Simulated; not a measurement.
The gradient vanishes at this geometry of C2H4Ge2 (point group Cs).

```xyz
8

C     -1.4597    -0.0879     0.0230
Ge     2.7155     1.2666     0.6065
C      1.7574    -0.1489    -0.1774
Ge     0.2706     0.8063     0.4608
H     -1.5304    -0.1799    -1.0612
H     -2.3013     0.4837     0.4069
H     -1.4491    -1.0849     0.4643
H      1.9971    -1.0551    -0.7228
```
Charge 0, spin multiplicity 1.

Q: Is this stationary point a minimum or a saddle point for B3LYP (VWN5)/def2-TZVP, restricted? Give the evidence from the Hessian.

A: Minimum. Vibrational wavenumbers (cm⁻¹): 66, 79, 96, 227, 543, 601, 681, 756, 758, 769, 857, 1228, 1446, 1458, 3042, 3126, 3146, 3162.
